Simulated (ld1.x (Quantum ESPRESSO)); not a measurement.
U: excitation energies, all-electron against TM

* Element: uranium
* Generator: ld1.x (Quantum ESPRESSO) 7.5
* Type: norm-conserving Troullier–Martins (Kleinman–Bylander form)
* Functional: PBEsol
* Relativity: scalar-relativistic
* Frozen core: [Rn]
* Valence charge: 6
* Reference configuration: 5f3 6d1 7s2 7p0
* Partial waves: 7s (bound): rc 3.65 bohr; 7p (bound, empty): rc 4.05 bohr; 6d (bound): rc 2.55 bohr; 5f (bound): rc 1.85 bohr
* Local potential: all-electron potential smoothed inside 3.00 bohr (lloc = -1)
* Core correction: Bessel-smoothed model core inside 1.50 bohr

Energies are relative to the spin-unpolarised reference configuration 5f3 6d1 7s2 7p0; without spin polarisation the order of configurations can differ from experiment. Not all tests gave a result: 2 of 7 tests not solved or not reliable. Left out of the table: 5f3 6d1 7s0 7p1 (solver errors, printed error -2.0 eV); 5f2 6d2 7s1 7p0 (solver errors, printed error -183 eV).

Task: Give the all-electron excitation energy and the error of the potential for: 5f3 6d1 7s1 7p0; 5f3 6d1 7s0 7p0; 5f3 6d0 7s0 7p0; 5f3 6d2 7s0 7p0; 5f4 6d0 7s1 7p0.

Result:

```
valence configuration  charge  ΔE all-electron (eV)  error AE − PS (meV)
      5f3 6d1 7s1 7p0      +1                 6.745                  -12
      5f3 6d1 7s0 7p0      +2                18.778                  -74
      5f3 6d0 7s0 7p0      +3                36.891                 -318
      5f3 6d2 7s0 7p0      +1                 8.253                  -46
      5f4 6d0 7s1 7p0      +1                 6.129                 -430
```

These tests converged, but a pseudo level misses the all-electron one widely, so the file describes the atom poorly there or has found another state: 5f3 6d0 7s0 7p0: empty 7s by 3.2 eV.

Note: ghost states, extra bound levels that the all-electron valence spectrum of the same l lacks: s at -19.3 eV, p at -1.42 eV. A true bound ghost makes a file unfit for plane-wave use.

The calculation behind this took 3.3 s of wall time on one thread (processor not recorded).
